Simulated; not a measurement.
Consider the redistribution: `[NH2][Zn][CH2][TeH]` + `C[BH][InH2]` → `[InH2][BH][TeH]` + `C[CH2][Zn][NH2]`.

Isolated molecules relaxed with PBE0-D4/def2-TZVP; ΔE leaves out vibrations. CCSD(T)/CBS is the MP2 limit (def2-TZVPP, def2-QZVPP) plus CCSD(T) − MP2 in def2-TZVPP, frozen cores. DFT in def2-TZVPP. Elements past krypton have def2 core potentials. For In, Te outer-core shells are correlated without core-valence functions, which leaves a few kJ/mol of doubt a bond. Scalar relativity is left out up to krypton. One conformer a species, not always the lowest.

```
              species  BLYP energy (Eh)
`[NH2][Zn][CH2][TeH]`       -2143.31501
        `C[BH][InH2]`        -256.57387
    `[InH2][BH][TeH]`        -485.26350
    `C[CH2][Zn][NH2]`       -1914.64878
```

Question: Work out ΔE.

Answer: ΔE = (-485.26350) + (-1914.64878) − (-2143.31501) − (-256.57387) = -0.02340 Eh = -61.4 kJ/mol. CCSD(T)/CBS gives -64.2 kJ/mol.

Largest T1 diagnostic among the species: 0.016.

In def2-TZVPP, CCSD(T) changes the Hartree–Fock value by −15.1 kJ/mol (the triples alone add −3.7 kJ/mol) and MP2 changes it by −15.5 kJ/mol. Leaving LDA and LC-ωPBE aside and taking each functional with its dispersion term where it has one, the values, not all of them listed here, spread over 11.2 kJ/mol, from PBE-D4 to ωB97M-V. LDA lies −3.9 kJ/mol from PBE without D4. From BLYP to BHLYP (50 % exact exchange), in def2-TZVPP and without D4, ΔE moves by +3.5 kJ/mol.

Wall-clock times of runs on species here (7 to 11 atoms): PBE-D4/def2-TZVPP single point (4 runs), 2.3 to 2.9 s each on 2 to 4 threads; B97M-V/def2-TZVPP single point (4 runs), 8 to 11 s each on 2 to 4 threads; MP2/def2-QZVPP single point (2 runs), 14 s each on 2 threads; PBE0-D4/def2-TZVP vibrational analysis (4 runs), 99 s to 2.7 min each on 2 to 4 threads. They ran on Arm Neoverse V1 or Arm Neoverse V2. The hosts were shared with other jobs. The program was a development build.
